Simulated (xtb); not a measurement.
H₄Al₂F₂, singlet, at a GFN2-xTB geometry (such geometries of metal compounds can be far from the true shape); GFN0-xTB (xtb).

Input for xtb:
```
$ xtb mol.xyz --gfn 0 --acc 0.0001 --json

# file mol.xyz
8

Al     1.40167045    -0.00164256    -0.00836067
Al    -1.40167045     0.00164256     0.00836067
F      0.00129177     1.17161167    -0.01361247
H      2.06132009     0.01364526     1.37004547
H      2.04479231    -0.01845706    -1.39453758
F     -0.00129177    -1.17161167     0.01361247
H     -2.04479231     0.01845706     1.39453758
H     -2.06132009    -0.01364526    -1.37004547
```

Task: What does xtb print? Leave out banner, timings and long lists.

Result: 
```
   ID    Z sym.   atoms
    1   13 Al     1, 2
    2    9 F      3, 6
    3    1 H      4, 5, 7, 8

           -------------------------------------------------
          |                Calculation Setup                |
           -------------------------------------------------

           -------------------------------------------------
          |                 G F N 0 - x T B                 |
           -------------------------------------------------

          ...................................................
          :                      SETUP                      :
          :.................................................:
          :  # basis functions                  36          :
          :  # atomic orbitals                  34          :
          :  # shells                           18          :
          :  # electrons                        24          :
          :  electronic temp.          300.0000000     K    :
          :  accuracy                    0.0001000          :
          :  -> integral cutoff          0.6500000E+02      :
          :  -> integral neglect         0.1000000E-11      :
          ...................................................

         :::::::::::::::::::::::::::::::::::::::::::::::::::::
         ::                     SUMMARY                     ::
         :::::::::::::::::::::::::::::::::::::::::::::::::::::
         :: total energy             -12.891236929496 Eh    ::
         :: gradient norm              0.024955855778 Eh/a0 ::
         :: HOMO-LUMO gap              6.296048462030 eV    ::
         ::.................................................::
         :: H0 energy                -12.849676763209 Eh    ::
         :: repulsion energy           0.044757912404 Eh    ::
         :: electrostat energy        -0.084819611368 Eh    ::
         :: -> Gsolv                   0.000000000000 Eh    ::
         ::    -> Gsasa                0.000000000000 Eh    ::
         ::    -> Gshift               0.000000000000 Eh    ::
         :: dispersion energy         -0.001498467323 Eh    ::
         :: short-range corr.          0.000000000000 Eh    ::
         :: add. restraining           0.000000000000 Eh    ::
         :: total charge               0.000000000000 e     ::
         :::::::::::::::::::::::::::::::::::::::::::::::::::::

           -------------------------------------------------
          |                Property Printout                |
           -------------------------------------------------

    * Orbital Energies and Occupations

         #    Occupation            Energy/Eh            Energy/eV
      -------------------------------------------------------------
         1        2.0000           -0.8525893             -23.2001
         2        2.0000           -0.8300927             -22.5880
         3        2.0000           -0.5342188             -14.5368
         4        2.0000           -0.5272239             -14.3465
         5        2.0000           -0.5142934             -13.9946
         6        2.0000           -0.5012485             -13.6397
         7        2.0000           -0.4498639             -12.2414
         8        2.0000           -0.4491802             -12.2228
         9        2.0000           -0.4484019             -12.2016
        10        2.0000           -0.4408462             -11.9960
        11        2.0000           -0.4404488             -11.9852
        12        2.0000           -0.4364308             -11.8759 (HOMO)
        13                         -0.2050552              -5.5798 (LUMO)
        14                         -0.1977445              -5.3809
        15                         -0.1881791              -5.1206
        16                         -0.1837374              -4.9998
        17                         -0.1388235              -3.7776
        18                         -0.1377606              -3.7487
        19                         -0.1152930              -3.1373
        20                         -0.1112337              -3.0268
        21                         -0.0969374              -2.6378
        22                         -0.0966948              -2.6312
        23                         -0.0575496              -1.5660
       ...                                ...                  ...
        34                          3.6248882              98.6382
      -------------------------------------------------------------
                  HL-Gap            0.2313755 Eh            6.2960 eV
             Fermi-level            0.0000000 Eh            0.0000 eV

     #   Z          covCN         q      C6AA      α(0)
     1  13 Al       3.859     0.285   140.111    23.050
     2  13 Al       3.859     0.285   140.111    23.050
     3   9 F        1.334    -0.228    11.570     3.917
     4   1 H        0.885    -0.028     3.614     2.976
     5   1 H        0.885    -0.028     3.614     2.976
     6   9 F        1.334    -0.228    11.570     3.917
     7   1 H        0.885    -0.028     3.614     2.976
     8   1 H        0.885    -0.028     3.614     2.976

 Mol. C6AA /au·bohr⁶  :       1395.287501
 Mol. C8AA /au·bohr⁸  :      79960.023875
 Mol. α(0) /au        :         65.836642

Wiberg/Mayer (AO) data.
largest (>0.10) Wiberg bond orders for each atom

 ---------------------------------------------------------------------------
     #   Z sym  total        # sym  WBO       # sym  WBO       # sym  WBO
 ---------------------------------------------------------------------------
     1  13 Al   2.889 --     4 H    0.889     5 H    0.889     3 F    0.514
                             6 F    0.514
     2  13 Al   2.889 --     8 H    0.889     7 H    0.889     6 F    0.514
                             3 F    0.514
     3   9 F    1.064 --     1 Al   0.514     2 Al   0.514
     4   1 H    0.902 --     1 Al   0.889
     5   1 H    0.902 --     1 Al   0.889
     6   9 F    1.064 --     2 Al   0.514     1 Al   0.514
     7   1 H    0.902 --     2 Al   0.889
     8   1 H    0.902 --     2 Al   0.889
 ---------------------------------------------------------------------------

Topologies differ in total number of bonds
Writing topology from bond orders to xtbtopo.mol

 dipole moment from electron density (au)
     X       Y       Z
  -0.0000  -0.0000   0.0000  total (Debye):    0.000

           -------------------------------------------------
          | TOTAL ENERGY              -12.891236929496 Eh   |
          | GRADIENT NORM               0.024955855778 Eh/α |
          | HOMO-LUMO GAP               6.296048462030 eV   |
           -------------------------------------------------

normal termination of xtb
```
